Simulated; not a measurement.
The numbers below are computed, except where a source is named.
Po83+, configuration 1s1.

Code: a radial shooting solver on a logarithmic mesh with Libxc functionals. Model: Dirac Kohn-Sham, relativistic LDA (MacDonald-Vosko exchange, VWN5 correlation), spin-unpolarised, spherical densities, finite nucleus; Fermi nuclear charge, rms radius 5.5628 fm.

Energy parts (eV):
part                      energy
total                 -106726.64
kinetic                134134.85
electron-nucleus      -241308.67
Hartree                   841.39
exchange-correlation     -394.21

Orbitals (lengths in bohr, moments of r in powers of bohr; r(max) is where P^2 peaks):
\begin{tabular}{lrrrr}
orbital & occ. & eigenvalue (eV) & r(max) & small-component weight \\ \hline
1s1/2 & 1 & -105932.7 & 0.009457 & 1.04e-01 \\
\end{tabular}

The highest occupied level is 1s1/2 at -105933 eV. The electron density at the nucleus is 1.32e+06 e/bohr^3. The density falls to 0.001 e/bohr^3 at r = 0.11 bohr. Summed over all electrons, <r^2> = 0.0003307 bohr^2, which gives a Langevin (diamagnetic) susceptibility term of -0.000262 x 10^-6 cm^3/mol.

Timing: the calculation behind this took 0.02 s of wall time on one thread (processor not recorded).
